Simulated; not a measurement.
Values are calculated unless marked as measured or tabulated.
Species: Cm78+. Configuration: [Ar]. Code: a radial shooting solver on a logarithmic mesh with Libxc functionals. Model: scalar-relativistic Kohn-Sham, exchange-only LDA, spin-polarised, spherical densities, point nucleus.

Normalised radial functions P(r) = r R(r), r in bohr:

r,2p,3d
0.001362,0.0760,0.0003
0.001875,0.1258,0.0008
0.002582,0.2074,0.0018
0.003585,0.3435,0.0042
0.004936,0.5555,0.0096
0.006798,0.8824,0.0221
0.009362,1.3638,0.0498
0.01289,2.0252,0.1098
0.01775,2.8395,0.2344
0.02445,3.6718,0.4761
0.03367,4.2425,0.9021
0.04637,4.1964,1.5523
0.06386,3.3527,2.3391
0.08864,1.9641,2.9476
0.1221,0.7749,2.8685
0.1681,0.1756,1.9817
0.2315,0.0186,0.8552
0.3188,0.0007,0.1930
0.4391,0.0000,0.0178

2p: eigenvalue -26850 eV, 0 radial nodes, <r> = 0.0502 bohr, 90 % of the charge inside 0.0820 bohr. 3d (empty): eigenvalue -10169.9 eV, 0 radial nodes, <r> = 0.120 bohr, 90 % of the charge inside 0.183 bohr.

The calculation behind this took 0.18 s (wall time) on one thread (processor not recorded).
